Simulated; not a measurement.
Reactions of C₃H₆SiTe, SMILES `C#C[SiH2][Te]C`.

Gas-phase electronic energies from the program, PBE0-D4/def2-TZVP geometries. CCSD(T)/CBS is the MP2 limit (def2-TZVPP, def2-QZVPP) plus CCSD(T) − MP2 in def2-TZVPP, frozen cores. This one scheme is used for every species, atoms too. DFT in def2-TZVPP. No spin–orbit coupling; open shells (•) take unrestricted orbitals. Spin–orbit coupling would lower the free atoms: a little for C, Si; strongly for Te. Elements past krypton have def2 core potentials. Bonds to Ge, Te are less sure, by a few kJ/mol each and by 10 to 20 or more in all where they break to atoms, as the def2 sets lack core-valence functions. Scalar relativity is left out up to krypton. One conformer a species, not always the lowest.

```
                                                                             reaction  CCSD(T)/CBS(def2) (kJ/mol)
                          `C#C[SiH2][Te]C` + `O[SiH3]` → `C[Te][SiH2]O` + `C#C[SiH3]`                           ?
`C#C[SiH2][Te]C` + `[SiH3][CH2][AlH][SiH3]` → `C[Te][AlH][SiH3]` + `C#C[SiH2]C[SiH3]`                           ?
                                           `C#C[SiH2][Te]C` → 3 C• + 6 H• + Si• + Te•                        4043
                                                `C#C[SiH2][Te]C` → `CC1=C[Te][SiH2]1`                           ?
                                `C#C[SiH2][Te]C` + `CCCC` → `CC[Te]C` + `C#C[SiH2]CC`                          58
          `C#C[SiH2][Te]C` + `F[C](F)(F)[GeH3]` → `C#C[SiH2][GeH3]` + `C[Te]C(F)(F)F`                          57
                                      `C#C[SiH2][Te]C` + H₂O → `C[Te][SiH2]O` + `C#C`                         -44
                          `C#C[SiH2][Te]C` + `C=C(N)N` → `C#C[SiH2]N` + `C=C(N)[Te]C`                           4
              `C#C[SiH2][Te]C` + `CC(=N)C[SiH3]` → `C[Te]C(C)=N` + `C#C[SiH2]C[SiH3]`                          45
                                `C#C[SiH2][Te]C` + `OCBF` → `C#C[SiH2]CO` + `C[Te]BF`                          22
```

(1) Fill in the missing values. (An estimate is asked.)

Largest T1 diagnostic: 0.013, for `C[Te]BF`.

Answers

(1) Computed: `C#C[SiH2][Te]C` + `O[SiH3]` → `C[Te][SiH2]O` + `C#C[SiH3]`: +1.4 kJ/mol; `C#C[SiH2][Te]C` + `[SiH3][CH2][AlH][SiH3]` → `C[Te][AlH][SiH3]` + `C#C[SiH2]C[SiH3]`: -66.9 kJ/mol; `C#C[SiH2][Te]C` → `CC1=C[Te][SiH2]1`: -54.9 kJ/mol.

Wall times of runs on species here (3 to 14 atoms): PBE0-D4/def2-TZVPP single point (24 runs), 0.2 to 19 s each on 2 to 4 threads; PBE0-D4/def2-TZVP relaxation (24 runs), 0.8 s to 3 min each on 2 to 4 threads; MP2/def2-QZVPP single point (21 runs), 3.5 s to 2.2 min each on 2 to 4 threads, plus one NVIDIA H100 GPU for one of the runs; CCSD(T)/def2-TZVPP single point (24 runs), 0.3 s to 16 min each on 2 to 4 threads, plus one NVIDIA H100 GPU for 2 of the runs. They ran on various AMD EPYC, Arm Neoverse and Intel Xeon processors (where recorded). Some hosts and some GPUs were shared with other jobs. The program was a development build.
